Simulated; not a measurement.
CH₆OSSi (`CO[SiH2]S`). The species carries charge 0 and has multiplicity 1.

```
atom   x (Å)   y (Å)   z (Å)
  C1  -1.201  -1.142   0.262
  O2  -0.196  -0.511  -0.500
 Si3   0.454   0.934  -0.080
  S4   2.121   1.360  -1.318
  H5  -1.335  -2.153  -0.124
  H6  -0.925  -1.207   1.321
  H7  -2.155  -0.609   0.183
  H8   0.842   0.882   1.355
  H9  -0.493   2.056  -0.309
 H10   2.888   0.391  -0.790
```

Task: List the harmonic frequencies (cm⁻¹, unscaled) at PBE0-D4/def2-TZVP. (Best estimate.)

Result: the program gave: 52, 96, 146, 199, 266, 515, 539, 734, 781, 801, 899, 957, 1141, 1181, 1213, 1480, 1494, 1499, 2208, 2224, 2710, 3015, 3076, 3125.

Task: Is this a minimum?

Result: Yes, all 24 modes are real.

Task: Give the ideal-gas thermochemistry at 298.15 K and 1 bar (rigid rotor, harmonic oscillator; point group C1, symmetry number 1).

Result: Zero-point energy 181.5 kJ/mol; H(298) − E = 202.2 kJ/mol; entropy 346.3 J/(mol·K), of which translation 165.5, rotation 109.1, vibration 71.6; G(298) − E = 99.0 kJ/mol. Modes under 100 cm⁻¹ are hindered rotations or soft bends, so the harmonic entropy is rough.

Task: Rotational constants (cm⁻¹)?

Result: 0.5333, 0.06716, 0.06241.

Wall times of runs on this molecule (10 atoms): PBE0-D4/def2-TZVP relaxation, 9 s; PBE0-D4/def2-TZVP vibrational analysis, 42 s. They ran on one NVIDIA H100 GPU, with 2 threads of AMD EPYC 7R13. The hosts and some GPUs were shared with other jobs. The program was a development build.
